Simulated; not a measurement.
A set of 12 reactions (atomization), with CCSD(T)/CBS values in kJ/mol:

```tsv
reaction	ΔE
`C#[C][Sn]([Cl])([Cl])[Cl]` → 2 C• + 3 Cl• + H• + Sn•	2513.4
`[F][GeH2][O][SiH3]` → F• + Ge• + 5 H• + O• + Si•	2936.8
`[SiH3][N]([SiH3])[Zn][N]([SiH3])[SiH3]` → 12 H• + 2 N• + 4 Si• + Zn (atom)	5797.8
`[SiH3][N]([SiH3])[Ag]` → Ag• + 6 H• + N• + 2 Si•	2857.8
`C[N](C)[SnH2][OH]` → 2 C• + 9 H• + N• + O• + Sn•	4789.0
`C1[SiH2]C[Se]1` → 2 C• + 6 H• + Se• + Si•	3492.2
`F[CH]1N=[CH][GaH]1` → 2 C• + F• + Ga• + 3 H• + N•	2840.1
`[NH2][SnH]1[CH2][S]1` → C• + 5 H• + N• + S• + Sn•	2828.0
`[CH3][AlH][O][SiH2]O` → Al• + C• + 7 H• + 2 O• + Si•	4419.0
`O=C=C(O)O` → 2 C• + 2 H• + 3 O•	3000.3
`O=[CH][AlH][F]` → Al• + C• + F• + 2 H• + O•	2273.3
`[SeH]B([SeH])[SeH]` → B• + 3 H• + 3 Se•	2050.2
```

Calculated with an electronic-structure code (gas phase, PBE0-D4/def2-TZVP geometries, no zero-point term in ΔE). CBS: MP2 limit from def2 TZ/QZ plus the TZ coupled-cluster correction, frozen cores. This one scheme is used for every species, atoms too. Functionals use def2-TZVPP. B3LYP here is the variant with VWN-RPA as its local correlation; programs differ in this. Open shells (•) are unrestricted, without spin–orbit coupling. Spin–orbit coupling would lower the free atoms: a little for Al, B, C, Cl, F, O, S, Si; clearly for Ga, Ge, Se; strongly for Sn. def2 core potentials past Kr. Bonds to Ag, Ga, Ge, Se, Sn, Zn are less sure, by a few kJ/mol each and by 10 to 20 or more in all where they break to atoms, as the def2 sets lack core-valence functions. Scalar relativity is left out up to krypton. Each species was taken in one conformer, which may not be the lowest. Close contacts that the SMILES don't draw, and that count in the energies: Se···Si 2.70 Å in `C1[SiH2]C[Se]1`; Ga···N 2.45 Å in `F[CH]1N=[CH][GaH]1`.

Q: Give the mean, mean absolute and largest difference (level minus CCSD(T)/CBS, kJ/mol) for: PBE-D4, r2SCAN-D4, B3LYP-D4, ωB97X-V, ωB97M-V, PBE, PBE0, CCSD/def2-TZVPP, CCSD(T)/def2-TZVPP, HF/def2-QZVPP, MP2/def2-QZVPP, SCS-MP2/def2-QZVPP, HF/CBS(def2), CCSD/CBS(def2). (An estimate is asked.)

A: The calculation gave: 
```json
{"level": "PBE-D4", "mean": "35.5", "mean absolute": "66.3", "largest": "189.8"}
{"level": "r2SCAN-D4", "mean": "-9.0", "mean absolute": "20.8", "largest": "-39.9"}
{"level": "B3LYP-D4", "mean": "-26.0", "mean absolute": "26.6", "largest": "-63.3"}
{"level": "ωB97X-V", "mean": "5.4", "mean absolute": "12.6", "largest": "50.0"}
{"level": "ωB97M-V", "mean": "-8.4", "mean absolute": "14.4", "largest": "-36.0"}
{"level": "PBE", "mean": "11.7", "mean absolute": "63.2", "largest": "179.6"}
{"level": "PBE0", "mean": "-51.5", "mean absolute": "57.7", "largest": "-155.2"}
{"level": "CCSD/def2-TZVPP", "mean": "-158.3", "mean absolute": "158.3", "largest": "-237.1"}
{"level": "CCSD(T)/def2-TZVPP", "mean": "-99.8", "mean absolute": "99.8", "largest": "-170.6"}
{"level": "HF/def2-QZVPP", "mean": "-988.8", "mean absolute": "988.8", "largest": "-1536.0"}
{"level": "MP2/def2-QZVPP", "mean": "16.4", "mean absolute": "37.4", "largest": "98.3"}
{"level": "SCS-MP2/def2-QZVPP", "mean": "11.4", "mean absolute": "18.6", "largest": "39.5"}
{"level": "HF/CBS(def2)", "mean": "-987.6", "mean absolute": "987.6", "largest": "-1532.7"}
{"level": "CCSD/CBS(def2)", "mean": "-58.6", "mean absolute": "58.6", "largest": "-83.0"}
```

The largest T1 diagnostic in the set is 0.019, for `[SiH3][N]([SiH3])[Ag]` (customary mark 0.02).

CCSD(T)/CBS is a level of theory with its own doubt, and the functionals carry their triple-zeta basis error, so these figures describe this set and don't rank the functionals.

Wall-clock times of runs on species here (6 to 19 atoms): PBE-D4/def2-TZVPP single point (12 runs), 0.8 to 3.3 s each on 2 to 4 threads, plus one NVIDIA H100 GPU for 2 of the runs; B3LYP-D4/def2-TZVPP single point (12 runs), 1.3 to 7 s each on 2 to 4 threads, plus one NVIDIA H100 GPU for 2 of the runs; B97M-V/def2-TZVPP single point (9 runs), 2.2 to 9 s each on 2 to 4 threads, plus one NVIDIA H100 GPU for one of the runs; wB97M-V/def2-TZVPP single point (12 runs), 3 to 14 s each on 2 to 4 threads, plus one NVIDIA H100 GPU for 2 of the runs; PBE0-D4/def2-TZVP relaxation (12 runs), 13 s to 2.5 min each on 2 to 4 threads, plus one NVIDIA H100 GPU for 2 of the runs; CCSD(T)/def2-TZVPP single point (11 runs), 4.5 s to 3.1 min each on 2 to 4 threads, plus one NVIDIA H100 GPU for one of the runs. They ran on various AMD EPYC, Arm Neoverse and Intel Xeon processors (where recorded). Some hosts and some GPUs were shared, so the times are rough. The program was a development build.
